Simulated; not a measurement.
Reactions of `CN([SiH3])B[SiH3]`.

Isolated molecules relaxed with PBE0-D4/def2-TZVP; ΔE leaves out vibrations. CCSD(T)/CBS is the MP2 limit (def2-TZVPP, def2-QZVPP) plus CCSD(T) − MP2 in def2-TZVPP, frozen cores. This one scheme is used for every species. DFT in def2-TZVPP. For Se outer-core shells are correlated without core-valence functions, which leaves a few kJ/mol of doubt a bond. Scalar relativity is left out up to krypton. One conformer a species, not always the lowest.

| reaction | r2SCAN-D4 (kcal/mol) | HF/CBS(def2) (kcal/mol) | ωB97M-V (kcal/mol) | B2PLYP (kcal/mol) | CCSD(T)/CBS(def2) (kcal/mol) |
| --- | --- | --- | --- | --- | --- |
| `CN([SiH3])B[SiH3]` + `BSC` → `BSCB[SiH3]` + `CN[SiH3]` | 34.1 | 31.2 | 34.1 | 34.5 | 34.5 |
| `CN([SiH3])B[SiH3]` + `NC[SeH]` → `CNC[SeH]` + `[SiH3]BN[SiH3]` | -2.0 | -4.3 | -1.8 | -2.4 | -1.5 |
| `CN([SiH3])B[SiH3]` + `[SiH3]S` → `[SiH3]BS[SiH3]` + `CN[SiH3]` | 10.0 | 9.4 | 11.5 | 10.3 | 11.0 |
| `CN([SiH3])B[SiH3]` + `[CH3][AlH][OH]` → `BN(C)[SiH3]` + `[CH3][AlH][O][SiH3]` | -29.5 | -40.5 | -30.9 | -32.6 | -30.6 |
| `CN([SiH3])B[SiH3]` + `OCF` → `FCOB[SiH3]` + `CN[SiH3]` | 4.0 | -1.0 | 3.9 | 3.1 | 4.7 |
| `CN([SiH3])B[SiH3]` + `B1B[SiH2]1` → `[SiH3]B1B[SiH2]1` + `CNB[SiH3]` | 0.2 | 2.0 | 2.5 | 0.8 | 1.8 |
| `CN([SiH3])B[SiH3]` → `C[SiH]([SiH3])BN` | -12.8 | -6.5 | -9.8 | -10.0 | -9.8 |
| `CN([SiH3])B[SiH3]` → `BN(C)[SiH3]` + `[SiH2]` | 56.9 | 43.5 | 49.8 | 49.3 | 51.5 |
| `CN([SiH3])B[SiH3]` + `O=C[SiH](O)Cl` → `O=C[SiH](Cl)O[SiH3]` + `CNB[SiH3]` | -18.1 | -23.6 | -17.8 | -19.3 | -17.8 |
| `CN([SiH3])B[SiH3]` + H₂ → `BN(C)[SiH3]` + SiH₄ | -8.7 | -18.9 | -10.7 | -12.3 | -9.7 |

Largest T1 diagnostic: 0.015, for `[SiH3]BS[SiH3]`.

Wall times of runs on species here (2 to 15 atoms): CCSD(T)/def2-QZVPP single point (3 runs), 0.15 to 12 s each on 2 threads; B97M-V/def2-TZVPP single point (18 runs), 0.15 to 25 s each on 2 to 4 threads; MP2/def2-QZVPP single point (20 runs), 4.3 to 47 s each on 2 to 4 threads; PBE0-D4/def2-TZVP vibrational analysis (18 runs), 0.15 s to 4.7 min each on 2 to 4 threads. They ran on various AMD EPYC, Arm Neoverse and Intel Xeon processors (where recorded). Some hosts were shared with other jobs. The program was a development build.
